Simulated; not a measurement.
The numbers below are computed, except where a source is named.
The arsenic ion As4+, 29 electrons, occupied as [Ar] 3d10 4s1. Code: a radial shooting solver on a logarithmic mesh with Libxc functionals. Model: Dirac Kohn-Sham, LDA (Slater exchange, Perdew-Wang correlation), spin-unpolarised, spherical densities, point nucleus.

Unscreened Slater integrals over Kohn-Sham orbitals (cm^-1). Large and small components are both included. Empty in this configuration: 4p1/2.

| integral | value |
|---|---|
| F0(4s1/2,4s1/2) | 118290 |
| F0(4s1/2,3d5/2) | 148870 |
| G2(4s1/2,3d5/2) | 15288 |
| F0(4s1/2,3d3/2) | 148990 |
| G2(4s1/2,3d3/2) | 15112 |
| F0(4s1/2,3p3/2) | 150200 |
| G1(4s1/2,3p3/2) | 11209 |
| F0(4s1/2,4p1/2) | 111340 |
| G1(4s1/2,4p1/2) | 75683 |
| F0(3d5/2,3d5/2) | 302040 |
| F2(3d5/2,3d5/2) | 142550 |
| F4(3d5/2,3d5/2) | 89237 |
| F0(3d5/2,3d3/2) | 303010 |
| F2(3d5/2,3d3/2) | 142980 |
| G2(3d5/2,3d3/2) | 142730 |
| G4(3d5/2,3d3/2) | 89358 |
| F0(3d5/2,3p3/2) | 309330 |
| F2(3d5/2,3p3/2) | 147450 |
| G1(3d5/2,3p3/2) | 179680 |
| G3(3d5/2,3p3/2) | 110490 |
| F0(3d5/2,4p1/2) | 135110 |
| G3(3d5/2,4p1/2) | 10933 |
| F0(3d3/2,3d3/2) | 304000 |
| F2(3d3/2,3d3/2) | 143410 |
| F0(3d3/2,3p3/2) | 310320 |
| F2(3d3/2,3p3/2) | 147820 |
| G1(3d3/2,3p3/2) | 179860 |
| G3(3d3/2,3p3/2) | 110630 |
| F0(3d3/2,4p1/2) | 135210 |
| G1(3d3/2,4p1/2) | 11951 |
| F0(3p3/2,3p3/2) | 319740 |
| F2(3p3/2,3p3/2) | 159780 |
| F0(3p3/2,4p1/2) | 136140 |
| G2(3p3/2,4p1/2) | 8990.2 |
| F0(4p1/2,4p1/2) | 105670 |

The run behind this took 0.14 s on one thread (processor not recorded).
